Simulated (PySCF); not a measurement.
Ag(dadH)(OH)2, C₂H₆AgN₂O₂ (doublet state).
Bonds: Ag1–N2, Ag1–N5, Ag1–O10, Ag1–O12, N2–C3, C3–C4, C4–N5. Hydrogens: H6 on N2; H7 on C3; H8 on C4; H9 on N5; H11 on O10; H13 on O12.

The calculation used PySCF, PBE0-D3(BJ)/def2-SVP geometry optimisation, gas phase, def2 core potentials past Kr.

(1) Give the optimised bond lengths and angles.

Answers

(1) 
```tsv
bond	length (Å)
Ag1–N2, Ag1–N5	2.026
Ag1–O10, Ag1–O12	1.944
N2–C3, C4–N5	1.328
N2–H6, N5–H9	1.014
C3–C4	1.404
C3–H7, C4–H8	1.095
O10–H11, O12–H13	0.967
```

Bonds in one row agree within 0.01 Å and their mean is given. A selection of angles:
```tsv
angle	degrees
N2–Ag1–N5	79.3
N2–Ag1–O10	174.7
N2–Ag1–O12	95.6
O10–Ag1–O12	89.5
Ag1–N2–C3	113.9
Ag1–N2–H6	125.6
C3–N2–H6	120.4
N2–C3–C4	116.4
N2–C3–H7	121.4
C4–C3–H7	122.2
Ag1–O10–H11	103.6
```

Torsions: N5–Ag1–N2–C3 0° (synperiplanar); N2–Ag1–N5–C4 0° (synperiplanar); Ag1–N2–C3–C4 1° (synperiplanar); N2–C3–C4–N5 -1° (synperiplanar); C3–C4–N5–Ag1 0° (synperiplanar); H13–O12–Ag1–N2 145° (anticlinal). The mirror-image conformer, all signs reversed, is as good.

Of the pairs four or more bonds apart, H11···H13 is among the closest relative to their van der Waals radii: 2.19 Å, 91 % of the sum of Bondi's values. O10 (oxygen bonded to Ag and H) is bent (angle 103.6°). C3 (carbon bonded to C, N and H) is planar (angles 122.2°, 121.4° and 116.4°, sum 360.0°, 0.00 Å off the plane of its three neighbours). N2 (nitrogen bonded to Ag, C and H) is planar (angles 125.6°, 120.4° and 113.9°, sum 360.0°, 0.01 Å off the plane of its three neighbours). Ag1 (silver bonded to 2 N and 2 O) is square planar (angles from 79.3° to 174.7°).

Point group: C2 (every atom within 0.08 Å of its image). PBE0-D3(BJ)/def2-SVP frequencies: not computed here. ⟨S²⟩ = 0.758 (exact for a doublet: 0.75).

The run took 5.1 min on an Intel Xeon Platinum 8488C with one thread, shared host with 96 logical CPUs at a one-minute load of 68, and the process peaked at 0.67 GiB of memory. That covers the optimisation of the geometry.
